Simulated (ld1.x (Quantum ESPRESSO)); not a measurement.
Scattering properties, PAW potential for Cs (Z = 55)

| Property | Result |
| --- | --- |
| Element | Cs (Z = 55) |
| Generator | ld1.x (Quantum ESPRESSO) 7.5 |
| Type | PAW |
| Functional | PBE |
| Relativity | fully relativistic |
| Frozen core | [Kr] 4d10 |
| Valence charge | 9 |
| Reference configuration | 5s2 5p6 5d0 6s0 6p0 (charge +1) |
| Partial waves | 5s (bound): rcut 2.20, rcutus 2.80 bohr; 6s (bound, empty): rcut 2.20, rcutus 2.80 bohr; 5p (bound): rcut 2.75, rcutus 3.20 bohr; 6p (bound, empty): rcut 2.75, rcutus 3.20 bohr; 5d (bound, empty): rcut 3.35, rcutus 4.20 bohr; 5d channel at 1.7 Ry: rcut 3.35, rcutus 4.20 bohr |
| Local potential | all-electron potential smoothed inside 2.50 bohr (lloc = -1) |
| Core correction | Bessel-smoothed model core inside 2.05 bohr |
| Augmentation charge | BESSEL, radius 1.95 bohr |

Open shells are filled in proportion to 2j + 1 (rel_dist='average').

The phase is arctan(r·u′/u) with u = r·R(r), unwrapped; energies in Ry, scanned from -4 to 5 Ry. A pole is an energy at which the radial function vanishes at the test radius. The pseudo phase is shifted by a multiple of π to meet the all-electron one at the reference energy, and phase errors are pseudo minus all-electron; the curves can meet again beyond the range given. Levels narrower than the energy grid can be missing from the lists of poles.

| channel | radius (bohr) | reference energy (Ry) | poles, all-electron | poles, pseudo | unbroken range about the reference energy with phases within 0.05 rad | phase error 1 Ry above the reference energy (rad) |
| --- | --- | --- | --- | --- | --- | --- |
| p1/2 | 4.53 | -0.26 | -1.43, 0.87, 4.12 | -1.43, 0.85, 4.16 | below 2.0 | -0.002 |
| p3/2 | 4.53 | -0.25 | -1.30, 0.97, 4.28 | -1.30, 0.97, 4.46 | below 2.3 | -0.000 |
| d3/2 | 4.53 | -0.33 | -0.08, 2.08 | -0.08, 2.07, 4.91 | below 0.7 | -0.045 |
| d5/2 | 4.53 | -0.32 | -0.06, 2.10 | -0.06, 2.10, 4.91 | below 0.7 | -0.042 |

The ghost test of this file was not conclusive.

Phases in the d5/2 channel:

```
E (Ry)  all-electron  pseudo
 -4.00         1.455   1.455
 -3.76         1.451   1.451
 -3.52         1.447   1.447
 -3.28         1.442   1.442
 -3.04         1.436   1.436
 -2.80         1.430   1.429
 -2.56         1.422   1.422
 -2.32         1.413   1.413
 -2.08         1.403   1.402
 -1.84         1.389   1.389
 -1.60         1.372   1.371
 -1.36         1.348   1.347
 -1.12         1.312   1.311
 -0.88         1.250   1.248
 -0.64         1.096   1.093
 -0.40         0.051   0.048
 -0.16        -1.450  -1.452
  0.08        -1.672  -1.676
  0.32        -1.812  -1.820
  0.56        -2.036  -2.057
  0.80        -2.837  -2.917
  1.04        -4.130  -4.151
  1.28        -4.463  -4.466
  1.52        -4.584  -4.585
  1.76        -4.651  -4.651
  2.00        -4.696  -4.697
  2.24        -4.733  -4.735
  2.48        -4.768  -4.774
  2.72        -4.806  -4.821
  2.96        -4.858  -4.896
  3.20        -4.943  -5.077
  3.44        -5.150  -6.149
  3.68        -6.109  -7.469
  3.92        -7.356  -7.678
  4.16        -7.615  -7.755
  4.40        -7.709  -7.798
  4.64        -7.760  -7.828
  4.88        -7.792  -7.852
```

Time and hardware: the run behind this took 2.1 s on one thread (processor not recorded).
